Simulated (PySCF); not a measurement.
C7H9N (charge +1 and doublet state).
Z-matrix (Å and degrees, PBE0-D3(BJ)/def2-SVP geometry), rows numbered from 1:
```
C 
C   1  1.5296
C   2  1.4999  1  112.18
C   3  1.4034  2  120.99  1   107.03
C   4  1.3991  3  120.10  2  -178.63
N   5  1.3068  4  114.60  3     0.18
C   6  1.3093  5  131.94  4    -0.40
C   7  1.3961  6  114.56  5     0.51
H   1  1.1004  2  111.82  3    61.39
H   1  1.0988  2  109.70  3  -179.21
H   1  1.0998  2  111.46  3   -59.74
H   2  1.0995  1  110.20  3   121.98
H   2  1.1022  1  109.93  3  -120.62
H   4  1.0931  3  121.84  2     1.42
H   5  1.0957  4  125.00  3   179.96
H   7  1.0955  6  120.31  5  -179.28
H   8  1.0933  3  121.86  2    -1.82
```

The hyperfine couplings belong to this conformer and change with its torsions.

The species is `CCC1=CC=N[CH][CH+]1` [radical] (charge +1).

Theory: UKS B3LYP, IGLO-III on C N, pcH-1 on H, non-relativistic, mean-field spin-orbit, GIAO (PySCF 2.14.0). Isolated species at its PBE0-D3(BJ)/def2-SVP geometry (one conformer only). No stability test was run, so a lower SCF solution isn't excluded.

Principal values of hyperfine tensors in MHz (contact and dipolar terms together), for some of the nuclei:

| atom | isotope | A1 | A2 | A3 |
| --- | --- | --- | --- | --- |
| N6 | 14N | 73.40 | 81.12 | 184.83 |
| H15 | 1H | 86.28 | 87.42 | 109.45 |
| H16 | 1H | 83.15 | 84.29 | 106.26 |
| C8 | 13C | 26.82 | 30.62 | 53.87 |
| H17 | 1H | 29.89 | 31.99 | 42.14 |
| C4 | 13C | 24.03 | 27.70 | 51.99 |
| C5 | 13C | -30.58 | -18.51 | 6.49 |
| C7 | 13C | -28.75 | -17.02 | 7.71 |

Question: Split each tensor into its isotropic and traceless parts, and turn a_iso into mT with g = 2.0032.

Answer: a_iso is a third of the trace, T = A − a_iso, and a(mT) = a(MHz)/(g × 13.996).

| atom | a_iso (MHz) | a_iso (mT) | T1 | T2 | T3 |
| --- | --- | --- | --- | --- | --- |
| N6 | 113.11 | 4.034 | -39.72 | -32.00 | 71.71 |
| H15 | 94.39 | 3.366 | -8.10 | -6.97 | 15.07 |
| H16 | 91.23 | 3.254 | -8.08 | -6.95 | 15.03 |
| C8 | 37.10 | 1.323 | -10.28 | -6.49 | 16.76 |
| H17 | 34.67 | 1.237 | -4.78 | -2.68 | 7.47 |
| C4 | 34.57 | 1.233 | -10.54 | -6.87 | 17.41 |
| C5 | -14.20 | -0.506 | -16.38 | -4.31 | 20.69 |
| C7 | -12.69 | -0.452 | -16.06 | -4.33 | 20.39 |

Question: What spin density at the nucleus of C8 lies behind its contact coupling (g_N = 1.40482)?

Answer: a_FC = (2μ0/3) gₑ μB g_N μN ρ(0)/(2S·h) = 800.24 MHz × g_N × ρ(0)/(2S), with ρ in bohr⁻³. With a_FC = 37.10 MHz and 2S = 1, ρ(0) = 0.033 bohr⁻³.

Question: H14 (1H, g_N = 5.58569) isn't in the table. Its spin density at the nucleus is 0.007776 bohr⁻³. What is its contact coupling?

Answer: By the same relation, a_FC = 34.8 MHz. Its full tensor has the principal values 29.87, 32.02, 42.39 MHz.

Question: Which nucleus of the table has the largest anisotropic coupling, and what is its form?

Answer: N6: -39.7, -32.0, 71.7 MHz, rhombic: the two smaller values differ by 11 % of the largest.

Question: What first-order splitting does H15 cause when the field lies along A1, A2 or A3 of its tensor (g taken as isotropic, no quadrupole term)?

Answer: 2 lines (I = 1/2), spaced by |A_i|/(g × 13.996): 3.08, 3.12, 3.90 mT along the axes of A1, A2 and A3.

The SMILES draws the unpaired electron on C7; the largest computed Mulliken spin population is on N6 (0.82 against -0.02).

The PySCF run behind this (17 atoms in its input) took 1.9 min of wall time on one thread (processor not recorded).
